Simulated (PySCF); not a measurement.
A species of formula CH10OSi3 has this rotational fingerprint, computed with PBE0-D3(BJ)/def2-SVP geometry optimisation, gas phase (PySCF):

| Property | Result |
| --- | --- |
| Rotational constants | A = 2633, B = 1483, C = 1046 MHz |
| Dipole components | \|μa\| = 0.42 D, \|μb\| = 0.45 D, \|μc\| = 0.80 D |
| Inertial defect | -49.30 u·Å² |
| κ | -0.45 |

Question: Which structure is it? (One computed conformer of each.)
A. `[CH3:1][SiH2:2][O:3][SiH2:4][SiH3:5]` with C1–Si2–O3–Si4 67°, Si2–O3–Si4–Si5 67°
B. `[SiH3:1][CH2:2][SiH2:3][O:4][SiH3:5]` with Si1–C2–Si3–O4 176°, C2–Si3–O4–Si5 174°
C. `[CH3:1][SiH2:2][SiH2:3][O:4][SiH3:5]` with C1–Si2–Si3–O4 -179°, Si2–Si3–O4–Si5 -50°
D. `[CH3:1][SiH2:2][Si@H:3]([OH:4])[SiH3:5]` with C1–Si2–Si3–O4 180°, Si2–Si3–O4–H -178°

Answer: D. It is C[SiH2][Si@H](O)[SiH3], an asymmetric top, point group C1. The candidates at the same level (rigid rotor, commonest isotopes):

```
                SMILES  A (MHz)  B (MHz)  C (MHz)  μa (D)  μb (D)  μc (D)  Δ (u·Å²)  point group                        rotor
C[SiH2][Si@H](O)[SiH3]     2633     1483     1046    0.42    0.45    0.80    -49.30           C1               asymmetric top
  [SiH3]C[SiH2]O[SiH3]    12776    729.7    710.8    0.17    0.44    0.08    -21.14      near Cs                            –
  C[SiH2][SiH2]O[SiH3]     5485    972.4    863.5    1.06    0.17    0.37    -26.59           C1  near-prolate asymmetric top
  C[SiH2]O[SiH2][SiH3]     4503     1029    959.9    0.67    0.13    0.87    -76.97           C1  near-prolate asymmetric top
```

`[SiH3]C[SiH2]O[SiH3]` has A 385 % too high; `C[SiH2][SiH2]O[SiH3]` has A 108 % too high; `C[SiH2]O[SiH2][SiH3]` has A 71 % too high. No structure here is proved a minimum.

Time and hardware: 4 timed runs behind this (PBE0-D3(BJ)/def2-SVP geometry optimisation; inputs of 15 atoms) needed 85 s to 2.9 min of wall time each, on one thread of Arm Neoverse N1 or Arm Neoverse V2 (where recorded). Some hosts were shared with other jobs, which can slow a run.
